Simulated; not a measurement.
Compare A (`CB(F)[SiH2]F`) with its isomer B (`BC(F)[SiH2]F`).

Program: an electronic-structure code. Geometries: PBE0-D4/def2-TZVP. ΔE: electronic, gas phase. CCSD(T)/CBS is the MP2 limit (def2-TZVPP, def2-QZVPP) plus CCSD(T) − MP2 in def2-TZVPP, frozen cores. DFT in def2-TZVPP. B3LYP here is the variant with VWN-RPA as its local correlation; programs differ in this. One conformer a species, not always the lowest.

**Question.** Which is lower in electronic energy at CCSD(T)/CBS, and by how much? (Best estimate.)

**Answer.** Computed: A, by 225.3 kJ/mol.

**Question.** Give E(B) − E(A) in kJ/mol with B3LYP, B2PLYP, r2SCAN-D4, CCSD/def2-TZVPP, PBE-D4, PBE0-D4, CCSD(T)/def2-TZVPP. (Best estimate.)

**Answer.** The program gave: B3LYP 222.8, B2PLYP 224.7, r2SCAN-D4 223.5, CCSD/def2-TZVPP 226.4, PBE-D4 222.3, PBE0-D4 225.3, CCSD(T)/def2-TZVPP 225.9. None reverses the order clearly.

Largest T1 diagnostic: 0.013.

Wall-clock times of runs on species here: CCSD(T)/def2-TZVPP single point (2 runs), 70 s to 1.9 min each. They ran on 4 threads of Arm Neoverse V2 or Intel Xeon Platinum 8488C. Shared hosts; development build.
